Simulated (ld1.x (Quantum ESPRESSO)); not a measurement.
# Logarithmic derivatives: osmium, PAW

osmium (Os), PAW, made with ld1.x (Quantum ESPRESSO) 7.5 (PBE, non-relativistic). Core [Kr] 4d10, reference 4f14 5s2 5p6 5d6 6s2 6p0. Waves: 5s (bound): rcut 1.40, rcutus 1.50 bohr; 6s (bound): rcut 1.40, rcutus 1.50 bohr; 5p (bound): rcut 1.80, rcutus 2.40 bohr; 6p (bound, empty): rcut 1.80, rcutus 2.40 bohr; 5d (bound): rcut 1.20, rcutus 1.35 bohr; 5d channel at -0.15 Ry: rcut 1.20, rcutus 1.35 bohr; 4f (bound): rcut 0.65, rcutus 0.75 bohr; 4f channel at -3.2 Ry: rcut 0.65, rcutus 0.75 bohr. Local part: all-electron potential smoothed inside 1.85 bohr (lloc = -2). Core correction: a·sin(br)/r model core inside 0.35 bohr. Augmentation charge: BESSEL, radius 0.70 bohr.

The phase is arctan(r·u′/u) with u = r·R(r), unwrapped; energies in Ry, scanned from -7 to 5 Ry. A pole is an energy at which the radial function vanishes at the test radius. The pseudo phase is shifted by a multiple of π to meet the all-electron one at the reference energy, and phase errors are pseudo minus all-electron; the curves can meet again beyond the range given. Levels narrower than the energy grid can be missing from the lists of poles.

| channel | radius (bohr) | reference energy (Ry) | poles, all-electron | poles, pseudo | unbroken range about the reference energy with phases within 0.05 rad | phase error 1 Ry above the reference energy (rad) |
| --- | --- | --- | --- | --- | --- | --- |
| s | 2.59 | -0.37 | -5.43, 2.73 | -5.43, 2.73 | the whole range | +0.000 |
| p | 2.59 | -0.11 | -3.42, 3.99 | -3.42, 3.38 | below 3.6 | -0.033 |
| d | 2.59 | -0.58 | -0.11 | -0.11 | the whole range | +0.000 |
| f | 2.59 | -4.62 | 3.61 | 3.73 | the whole range | +0.000 |

Phases in the f channel:

```
E (Ry)  all-electron  pseudo
 -7.00         1.433   1.433
 -6.74         1.431   1.431
 -6.48         1.428   1.428
 -6.22         1.426   1.426
 -5.96         1.423   1.423
 -5.70         1.420   1.420
 -5.44         1.417   1.417
 -5.18         1.414   1.414
 -4.92         1.410   1.410
 -4.66         1.401   1.401
 -4.40         1.404   1.404
 -4.14         1.399   1.399
 -3.88         1.395   1.395
 -3.62         1.390   1.390
 -3.36         1.384   1.384
 -3.10         1.379   1.379
 -2.84         1.372   1.372
 -2.58         1.365   1.365
 -2.32         1.357   1.357
 -2.06         1.348   1.348
 -1.80         1.338   1.338
 -1.54         1.327   1.327
 -1.28         1.314   1.314
 -1.02         1.299   1.299
 -0.76         1.280   1.280
 -0.50         1.258   1.258
 -0.24         1.231   1.231
  0.02         1.196   1.196
  0.28         1.149   1.150
  0.54         1.084   1.085
  0.80         0.986   0.989
  1.06         0.827   0.833
  1.32         0.543   0.558
  1.58         0.036   0.068
  1.84        -0.576  -0.538
  2.10        -0.986  -0.957
  2.36        -1.210  -1.189
  2.62        -1.342  -1.325
  2.88        -1.428  -1.413
  3.14        -1.490  -1.475
  3.40        -1.538  -1.523
  3.66        -1.577  -1.562
  3.92        -1.613  -1.596
  4.18        -1.646  -1.626
  4.44        -1.680  -1.656
  4.70        -1.715  -1.686
  4.96        -1.756  -1.718
```

The calculation behind this took 2.5 s (wall time) on one thread (processor not recorded).
